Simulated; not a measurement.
Reactions of C₃H₅GaO (`OC#C[CH2][GaH2]`).

Program: an electronic-structure code. Geometries: PBE0-D4/def2-TZVP. ΔE: electronic, gas phase. CBS: MP2 limit from def2 TZ/QZ plus the TZ coupled-cluster correction, frozen cores. This one scheme is used for every species, atoms too. For atomizations the MP2-based limit and the directly extrapolated one differ by several kJ/mol either way, and by 10 to 25 for some Ge, Se and Sn compounds, so smaller differences from it don't rank the levels. DFT in def2-TZVPP. No spin–orbit coupling; open shells (•) take unrestricted orbitals. Spin–orbit coupling would lower the free atoms: a little for C, O; clearly for Ga. Elements past krypton have def2 core potentials. Bonds to As, Ga, I are less sure, by a few kJ/mol each and by 10 to 20 or more in all where they break to atoms, as the def2 sets lack core-valence functions. Scalar relativity is left out up to krypton. One conformer a species, not always the lowest. Close contacts that the SMILES don't draw, and that count in the energies: Ga···Cl 2.80 Å in `ClC(Cl)[CH2][GaH2]`.

| reaction | PBE-D4 (kJ/mol) | CCSD(T)/CBS(def2) (kJ/mol) |
| --- | --- | --- |
| `OC#C[CH2][GaH2]` + H₂O → `OC#CCO` + `[GaH3]` | 81 | 94 |
| `OC#C[CH2][GaH2]` + CH₃OH → `CO[CH2][GaH2]` + `C#CO` | 76 | 74 |
| `OC#C[CH2][GaH2]` + H₂ → `CC#CO` + `[GaH3]` | -22 | -22 |
| `OC#C[CH2][GaH2]` → 3 C• + Ga• + 5 H• + O• | 3795 | 3682 |
| `OC#C[CH2][GaH2]` + `[OH][GaH2]` → `OC#C[O][GaH2]` + `[CH3][GaH2]` | 66 | 79 |
| `OC#C[CH2][GaH2]` + `FCS` → `FC[S][GaH2]` + `CC#CO` | -109 | -109 |
| `OC#C[CH2][GaH2]` + `[AsH3]` → `[GaH2][AsH2]` + `CC#CO` | -75 | -72 |
| `OC#C[CH2][GaH2]` + `ClCCl` → `ClC(Cl)[CH2][GaH2]` + `C#CO` | 2 | -7 |
| `OC#C[CH2][GaH2]` + HI → `[GaH2][I]` + `CC#CO` | -148 | -152 |
| `OC#C[CH2][GaH2]` + NH₃ → `NC#CO` + `[CH3][GaH2]` | 37 | 50 |

Largest T1 diagnostic: 0.015, for `[OH][GaH2]`.

Wall times of runs on species here (2 to 11 atoms): PBE0-D4/def2-TZVPP single point (22 runs), 0.05 to 6.5 s each; PBE-D4/def2-TZVPP single point (22 runs), 0.1 to 4 s each; PBE0-D4/def2-TZVP relaxation (22 runs), 0.15 to 91 s each; CCSD(T)/def2-TZVPP single point (22 runs), 0.1 s to 5.7 min each; PBE0-D4/def2-TZVP vibrational analysis (22 runs), 0.15 s to 4.3 min each. They ran on 2 to 4 threads of various AMD EPYC, Arm Neoverse and Intel Xeon processors (where recorded). Some hosts were shared with other jobs. The program was a development build.
